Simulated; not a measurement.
Species: Lv. Configuration: [Rn] 5f14 6d10 7s2 7p4 (a chosen configuration; the ground configuration is not known). All-electron calculation, Dirac Kohn-Sham, BLYP, spin-unpolarised, spherical densities, point nucleus; open shells fill j = l - 1/2 first. Program: a radial shooting solver on a logarithmic mesh with Libxc functionals.

Normalised radial functions P(r) = r R(r) (large component), r in bohr:

r,5f7/2
0.0006014,0.0000
0.0008282,0.0000
0.00115,0.0000
0.001583,0.0000
0.002198,0.0000
0.003027,0.0000
0.004202,0.0000
0.005787,0.0001
0.008033,0.0003
0.01106,0.0009
0.01536,0.0029
0.02115,0.0088
0.02936,0.0256
0.04043,0.0675
0.05612,0.1642
0.07729,0.3420
0.1073,0.6016
0.1478,0.8033
0.2051,0.6803
0.2825,0.0444
0.3921,-0.8751
0.54,-1.3842
0.7496,-1.1762
1.032,-0.6277
1.433,-0.2042
1.973,-0.0403
2.74,-0.0039
3.773,-0.0002
5.237,0.0000
7.212,0.0000
10.01,0.0000

5f7/2: eigenvalue -117.76 eV, 1 radial node at r = 0.287 bohr, <r> = 0.650 bohr, 90 % of the charge inside 0.970 bohr.

Timing: the calculation behind this took 0.33 s on one thread (processor not recorded).
